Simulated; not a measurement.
NiCl2(CO)2 (NiC₂Cl₂O₂). Charge 0, multiplicity 3. Geometry B3LYP-D4/def2-SVP; atoms count from 1.

Cartesian coordinates in Å:
```
Ni 0.615 0.060 -0.110
Cl 1.590 -1.874 0.193
Cl 1.075 2.121 -0.675
C -0.818 -0.188 -1.440
O -1.523 -0.262 -2.316
C -0.290 0.087 1.640
O -0.650 0.056 2.707
```

At PBE0-D4/def2-TZVP a singlet of charge 0 lies 0.27 eV below the triplet, each at its own geometry.

Problem. Estimate the Mulliken populations from the PBE0/def2-TZVP orbitals of the program.

Solution. 
| atom | charge (e) | spin (α − β) | d electrons |
| --- | --- | --- | --- |
| Ni1 | 0.39 | 1.59 | 8.43 |
| Cl2 | -0.38 | 0.15 | – |
| Cl3 | -0.38 | 0.15 | – |
| C4 | 0.14 | 0.08 | – |
| O5 | 0.05 | -0.02 | – |
| C6 | 0.14 | 0.08 | – |
| O7 | 0.05 | -0.02 | – |
Mulliken values depend strongly on the basis.

Problem. Where does the spin sit?

Solution. Summed by element: Ni 1.59, Cl 0.30, C 0.15, O -0.04, of 2 unpaired in all. Largest on single atoms: Ni1 1.59, Cl3 0.15, Cl2 0.15.

Problem. And the Mayer bond orders between heavy atoms (over 0.3)?

Solution. Ni1–Cl2 0.94 (2.19 Å); Ni1–Cl3 0.94 (2.19 Å); Ni1–C4 0.62 (1.97 Å); Ni1–C6 0.62 (1.97 Å); C4–O5 2.45 (1.13 Å); C6–O7 2.45 (1.13 Å).
